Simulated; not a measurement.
Coupled-cluster diagnostics for LaB6⁺.

Geometry of the singlet (B3LYP-D4/def2-SVP):

```xyz
7

La   -0.375    1.377   -1.524
B     1.082   -0.649   -1.272
B     0.218    0.327    1.016
B    -1.340    0.872    0.793
B    -1.194   -0.704    0.800
B     1.482   -0.088    0.165
B     0.127   -1.136    0.023
```

In the def2 sets La takes a core potential; there is no spin–orbit coupling. Correlated methods freeze 6 core orbitals; core or outer-core shells of La are correlated, in sets that lack core-valence functions. The structure comes from a short search, and lower isomers may exist.

Task: Estimate the CCSD(T) correlation energy, the shares of MP2 and (T), T1 and the reference's ⟨S²⟩ for: charge 1, singlet, own geometry in def2-TZVPP; and the rough time on 4 threads of Intel Xeon on a shared host.

Result: 
```csv
state,basis,correlation (eV),MP2 share (%),(T) share (%),T1,⟨S²⟩ (pure),wall time,remarks
"charge 1, singlet, own geometry",def2-TZVPP,-24.042,92.0,7.6,0.038,0.00 (0.00),8.6 min,restricted SCF unstable
```
Customary marks for T1 are 0.02 (closed shells), 0.045 (open shells) and about 0.05 (3d metals). T1 exceeds 0.02 in 1 of 1 rows and 0.045 in 0; the higher it lies, the less the single-reference result can be trusted.
